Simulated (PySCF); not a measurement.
B2(mu-H)2(H)4 (B₂H₆), SMILES B.B (of the two monomers; the molecule is their bridged dimer), neutral, multiplicity 1. Atoms are numbered in the order given.

```xyz
8

B      0.0000     0.0000     0.8791
B      0.0000     0.0000    -0.8791
H      0.9741     0.0000     0.0000
H      0.0000     1.0363     1.4565
H      0.0000    -1.0363     1.4565
H     -0.9741     0.0000     0.0000
H      0.0000     1.0363    -1.4565
H      0.0000    -1.0363    -1.4565
```

Geometry: B3LYP-D3(BJ)/def2-TZVP. The isomer is the one that the SMILES or the coordinates give; other isomers of the formula were not compared.

The numbers are results of M06-2X/def2-TZVPD run with PySCF, not measurements.

Mulliken values depend strongly on the basis, most of all with diffuse functions as here. Atomic charges (e):

```json
[
 {"atom": "B1", "IAO": "-0.21", "meta-Löwdin": "-0.21", "Mulliken": "-0.21"},
 {"atom": "B2", "IAO": "-0.21", "meta-Löwdin": "-0.21", "Mulliken": "-0.21"},
 {"atom": "H3", "IAO": "0.15", "meta-Löwdin": "0.16", "Mulliken": "0.19"},
 {"atom": "H4", "IAO": "0.03", "meta-Löwdin": "0.03", "Mulliken": "0.01"},
 {"atom": "H5", "IAO": "0.03", "meta-Löwdin": "0.03", "Mulliken": "0.01"},
 {"atom": "H6", "IAO": "0.15", "meta-Löwdin": "0.16", "Mulliken": "0.19"},
 {"atom": "H7", "IAO": "0.03", "meta-Löwdin": "0.03", "Mulliken": "0.01"},
 {"atom": "H8", "IAO": "0.03", "meta-Löwdin": "0.03", "Mulliken": "0.01"}
]
```
